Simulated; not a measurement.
C2H9GeN: which of these isomers lies lowest?

2 of its isomers, all singlets with charge 0: A = `CC[NH][GeH3]`; B = `C[NH][GeH2][CH3]`.

Shapes, held fixed at every level: PBE0-D4/def2-TZVP. Flexible molecules stand in one conformer, not always the lowest. Programs: an electronic-structure code.

A:

```xyz
13

C    -0.9128    1.7715   -0.2760
C    -0.2596    0.5937    0.4195
N     0.2489   -0.3693   -0.5422
Ge    0.8311   -1.9987    0.0796
H    -0.1874    2.3092   -0.8940
H    -1.3187    2.4798    0.4504
H    -1.7220    1.4316   -0.9254
H    -1.0032    0.0849    1.0435
H     0.5164    0.9643    1.1091
H     0.9027    0.0632   -1.1819
H     1.3806   -2.7742   -1.1269
H    -0.3866   -2.7076    0.6947
H     1.9311   -1.8830    1.1646
```

B:

```xyz
13

C    -0.7597    1.3200   -1.1164
N    -1.1312    0.7138    0.1457
Ge    0.1742   -0.1126    1.1475
C     1.1200   -1.5361    0.1913
H    -1.5785    1.9365   -1.4997
H     0.0932    1.9880   -0.9632
H    -0.4797    0.6090   -1.9084
H    -1.9793    0.1711    0.0679
H    -0.5333   -0.6786    2.3927
H     1.1786    0.9900    1.5383
H     1.5880   -1.1414   -0.7122
H     0.4281   -2.3307   -0.0926
H     1.9002   -1.9639    0.8238
```

Electronic energies in kJ/mol, without zero-point or thermal terms.

Task: Which isomer should be the most stable, and roughly by how much?

Result: B < A in rising energy, over a span of 25 kJ/mol, by CCSD(T)/def2-TZVPP. All levels agree on that. The B − A difference spans -27.9 to -10.5 kJ/mol over the levels. Relativity is left out for Ge unless named. Correlated rows may include outer-core shells of Ge, which these sets cover unevenly.

```tsv
level	kind	B − A
HF/def2-SVP	Hartree–Fock	-13.7
SPW92/def2-TZVPP	LDA	-16.4
r2SCAN-D4/def2-TZVPP	meta-GGA	-24.1
wB97X-V/def2-TZVPP	range-separated hybrid	-22.6
MP2/def2-SVP	perturbation theory	-13.2
MP2/def2-TZVPP	perturbation theory	-27.9
CCSD/def2-SVP	coupled cluster or CI	-10.5
CCSD(T)/def2-TZVPP	coupled cluster or CI	-25.4
```

Timing: 12 timed runs behind this (inputs of 13 atoms) took 1.2 s to 4.8 min of wall time each (median 9.5 s), on 2 to 4 threads of AMD EPYC 7R13 or Arm Neoverse V1 (where recorded), plus one NVIDIA H100 GPU for 3 of the runs. For example: CCSD(T)/def2-SVP single point (2 runs), 3.2 to 11 s each on 2 to 4 threads, plus one NVIDIA H100 GPU for one of the runs; CCSD(T)/def2-TZVPP single point (2 runs), 6 s to 4.8 min each on 2 to 4 threads, plus one NVIDIA H100 GPU for one of the runs. Each time covers all that its run computed. Some hosts and some GPUs were shared with other jobs. The program was a development build.
